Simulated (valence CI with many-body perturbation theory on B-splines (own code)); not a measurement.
## Run record, Lr LXXI

Computed by valence CI with perturbative core correlation (CI+MBPT): five valence electrons over a frozen Dirac-Fock core [Ar] 3d10, radial functions for each j: 9 s, 9 p, 8 d, 6 f, 3 g, 1 h, with the one-electron correlation potential Σ1 (screened to all orders), the two-electron term Σ2, the three-electron term Σ3, Breit, model QED; selected single and double excitations, second order for the rest (own B-spline code, finite nucleus).

Command, and the settings that its task file holds:

```sh
python run_cv.py task.json out
```

```
atom Lr  Z=103  mass_number=266  rms_radius_fm=5.9465
core [Ar] 3d10
valence 4s2 4p3
avg = 1
basis = M
breit = 1
cap = 40000
capref = 1200
cscale = 1
de = 0.0
dress = 0
eps = 2e-08
h = 0.27
hh = 1
l2 = 3
lcore = 6
maxit = 60
n2 = 5
natural = 1
nlev = 45
nno = [5, 5, 5, 4, 2, 1]
nroot = 26
nsp = [4, 4, 3, 2, 1, 0]
pt2 = 1
qed = 1
rpa = 1
s1 = 1
s2 = 1
s3 = 1
screen = 1
tol = 2e-05
```

(1) Roughly how long does this run take on one core of Arm Neoverse V1, and how much memory?

Log. The first blocks belong to the next ion, which gives the ionisation energy. Fields: 2J, parity (1 odd), roots, reference size, generating configurations, candidates as configurations/state functions, variational space P, stored matrix elements, Davidson steps; e2 is the range of second-order energies in hartree. The first line gives the box (bohr), its intervals, the orbitals and the steps of their self-consistent field. Window is the range of levels sought, series limit the energy at which the first omitted orbital would enter, core excitation an estimate of the first excitation out of the core, left out the lowest levels not solved, and shifts from estimates the range by which levels moved from their first estimate, all in cm⁻¹.

```
rmax 2.1 intervals 55 orbitals 63 references ['4s2 4p3', '4s2 4p2 4d', '4s 4p4', '4s2 4p2 4f', '4s2 4p 4d2'] scf 3 t 1.4
2J=0 par=0 roots 2 ref 22 generators 5 cand 7449/11757 P 1862/2633 nnz 9.4e+05 it 5
2J=0 par=0 roots 2 ref 22 generators 8 cand 7918/13482 P 2441/3564 nnz 1.4e+06 it 5
   second order: generators 11 cand 12886/24553 e2 -0.00003 -0.00001
reference levels 591, estimated 205, window 9804368 1/cm; series limit 26284585, core excitation 28081437
2J=3 par=1 roots 13 ref 38 generators 16 cand 33405/330148 P 1982/7996 nnz 5.4e+06 it 7
2J=3 par=1 roots 13 ref 38 generators 39 cand 50606/703001 P 7369/39994 nnz 8e+07 it 8
   second order: generators 56 cand 55361/832732 e2 -0.00300 -0.00035
2J=3 par=0 roots 7 ref 91 generators 10 cand 23973/216273 P 1915/7991 nnz 5.5e+06 it 8
2J=3 par=0 roots 7 ref 91 generators 27 cand 41391/483805 P 6938/40000 nnz 1e+08 it 10
   second order: generators 37 cand 42303/565461 e2 -0.00056 -0.00014
2J=5 par=0 roots 7 ref 103 generators 10 cand 24464/253859 P 1789/7992 nnz 5.7e+06 it 7
2J=5 par=0 roots 7 ref 103 generators 30 cand 46331/693536 P 6456/39997 nnz 1e+08 it 8
   second order: generators 38 cand 44169/740783 e2 -0.00078 -0.00037
2J=5 par=1 roots 12 ref 39 generators 13 cand 32168/376239 P 1740/8000 nnz 5.9e+06 it 7
2J=5 par=1 roots 12 ref 39 generators 36 cand 51417/907113 P 6373/39999 nnz 8.7e+07 it 8
   second order: generators 53 cand 55671/1038253 e2 -0.00364 -0.00105
2J=1 par=1 roots 8 ref 23 generators 12 cand 29712/179635 P 2534/7997 nnz 4.6e+06 it 5
2J=1 par=1 roots 8 ref 23 generators 34 cand 48553/389694 P 9600/39994 nnz 7.4e+07 it 6
   second order: generators 51 cand 51130/454068 e2 -0.00055 -0.00016
2J=7 par=1 roots 9 ref 31 generators 10 cand 29070/339918 P 1672/7998 nnz 5.9e+06 it 5
2J=7 par=1 roots 9 ref 31 generators 27 cand 45917/868923 P 5998/39998 nnz 9.1e+07 it 7
   second order: generators 47 cand 55417/1134118 e2 -0.00278 -0.00088
2J=1 par=0 roots 5 ref 54 generators 9 cand 25297/144987 P 2582/7999 nnz 4.8e+06 it 5
2J=1 par=0 roots 5 ref 54 generators 23 cand 36290/245050 P 8953/36350 nnz 7.4e+07 it 5
   second order: generators 35 cand 38160/298579 e2 -0.00015 -0.00005
2J=7 par=0 roots 4 ref 88 generators 10 cand 30775/404309 P 1577/7995 nnz 6.2e+06 it 5
2J=7 par=0 roots 4 ref 88 generators 17 cand 39972/647937 P 5587/39973 nnz 1.1e+08 it 6
   second order: generators 33 cand 44388/824402 e2 -0.00174 -0.00051
2J=9 par=0 roots 2 ref 62 generators 7 cand 25911/342328 P 1808/8000 nnz 5.9e+06 it 5
2J=9 par=0 roots 2 ref 62 generators 14 cand 33227/475606 P 6023/39994 nnz 1.1e+08 it 5
   second order: generators 29 cand 43741/823028 e2 -0.00080 -0.00033
2J=9 par=1 roots 4 ref 16 generators 7 cand 24246/280545 P 1747/7998 nnz 6e+06 it 5
2J=9 par=1 roots 4 ref 16 generators 18 cand 39806/686814 P 5629/39990 nnz 1e+08 it 7
   second order: generators 33 cand 49207/963730 e2 -0.00117 -0.00091
2J=11 par=1 roots 1 ref 5 generators 2 cand 9630/122482 P 1593/7999 nnz 7.9e+06 it 5
2J=11 par=1 roots 1 ref 5 generators 8 cand 22418/355132 P 3530/25011 nnz 7.7e+07 it 5
   second order: generators 17 cand 34905/643036 e2 -0.00019 -0.00019
left out: unestimated 12125933, estimated 10373409, shifts from estimates -70 to 99
operators 2.4
```

The Davidson iterations converged.

No measured spectrum was set against this ion. As an estimate, large intervals hold to a few tenths of a per cent, small ones and those within an open d or f shell to about a per cent. Among the levels kept, up to 550 cm⁻¹ of a level comes from second order outside the variational space, and about a tenth of that is noise between levels of different J, which matters for small intervals.

```
Valence energy                            : -1098.342 hartree
Ionisation energy                         : 5252.1 eV (NIST: 5250 ± 60 eV (theoretical))
Reference configurations for the orbitals : 4s2 4p3, 4s2 4p2 4d, 4s 4p4, 4s2 4p2 4f, 4s2 4p 4d2
Radial orbitals                           : 63
Box radius                                : 2.103 bohr
Largest variational space                 : 40000
Lowest levels                             : (4s^2 4p1/2^2 4p3/2) J=3/2 0.00, (4s^2 4p1/2^2 4d3/2) J=3/2 2118.2, (4s^2 4p1/2^2 4d5/2) J=5/2 3122.0, (4s^2 4p1/2 4p3/2^2) J=3/2 4606.7, (4s^2 4p1/2 4p3/2^2) J=5/2 4670.8, (4s^2 4p1/2 4p3/2^2) J=1/2 4762.1, (4s^2 4p1/2^2 4f5/2) J=5/2 5410.0, (4s^2 4p1/2^2 4f7/2) J=7/2 5723.8, (4s 4p1/2^2 4p3/2^2) J=5/2 6097.5, (4s 4p1/2^2 4p3/2^2) J=1/2 6295.9, (4s 4p1/2^2 4p3/2^2) J=3/2 6309.9, (4s^2 4p1/2 4p3/2 4d3/2) J=5/2 [a] 6708.0, (4s^2 4p1/2 4p3/2 4d3/2) J=3/2 [a] 6721.1, (4s^2 4p1/2 4p3/2 4d3/2) J=1/2 [a] 6721.2 × 10³ cm⁻¹
```

Levels are named by their leading jj configuration (3d3/2^4 stands for four electrons in 3d with j = 3/2), which in mixed levels can hold well under half, so a name can repeat and another be missing. Letters in brackets count levels of one name in rising energy.

Answers

(1) 3.9 min on 1 thread of Arm Neoverse V1, with other jobs on the host, peak memory 1.3 GiB.
